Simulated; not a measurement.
Reading a saddle point

A first-order saddle point of C₂H₁₀BN, closed shell, PBE0-D4/def2-TZVP, with one imaginary mode of 1389i cm⁻¹:

```
atom    x (Å)    y (Å)    z (Å)
  B1  -0.8719  -0.4377  -0.1215
  C2   0.0691  -1.3450   1.1750
  H3  -0.6518  -1.0560  -1.1281
  H4  -1.9984  -0.4140   0.2937
  H5   0.1437  -0.0559   0.7756
  N6  -0.1757   0.9621  -0.0720
  C7   0.7451   1.3279  -1.1240
  H8  -0.0524  -1.0965   2.2334
  H9   1.1043  -1.6316   0.9739
 H10  -0.5587  -2.2143   0.9784
 H11  -0.7661   1.7184   0.2348
 H12   1.2944   2.2385  -0.8697
 H13   0.2430   1.4778  -2.0886
 H14   1.4753   0.5264  -1.2610
```

Computed with an electronic-structure code (basis: def2-TZVPP and def2-QZVPP); correlated methods freeze the cores. Extrapolation: Hartree–Fock as exp(−7.88 √X), correlation as X^−2.97.

(1) Which contacts change along the imaginary mode, and what lies on either side? (A judgement: the text doesn't fix the answer.)

(2) Which side is lower, and how far does the saddle lie above each? (To be estimated.)

T1 diagnostic: at most 0.012.

Results:

(1) Computed: The step is CH₅B ([BH2][CH3]) + CH₅N ([CH3][NH2]) → CH₆BN ([BH2][NH][CH3]) + CH₄, with the molecules in contact on both sides. Shortening one way: B1–N6, C2–H5; lengthening the same way: B1–C2, H5–N6.
```tsv
pair	one side (Å)	saddle (Å)	other side (Å)
B1–N6	1.64	1.56	1.38
C2–H5	2.81	1.35	1.09
B1–C2	1.61	1.84	3.76
H5–N6	1.02	1.36	3.21
```

(2) By the calculation: The side with B1–N6, C2–H5 short is lower by 0.366 eV; the saddle lies 2.353 eV above it and 1.987 eV above the other (CCSD(T) at an estimated basis limit (MP2 extrapolated from triple and quadruple zeta, plus CCSD(T) − MP2 in triple zeta); electronic energies).

The step is the kind of exchange with an N–H group that builds nitride films in atomic layer and chemical vapour deposition.

Labels in which every atom is bracketed show which atoms are joined, not bond orders.

For scale, one of the runs: CCSD(T)/def2-TZVPP, 264 basis functions, launched by `dft run in.yaml --threads 4 --pin off --events-out ev --progress --plain --max-ram 9574MiB`. Time: 2.9 min of wall clock on 4 CPU threads of an Intel Xeon; the host was shared. Peak host memory: 6.8 GiB.
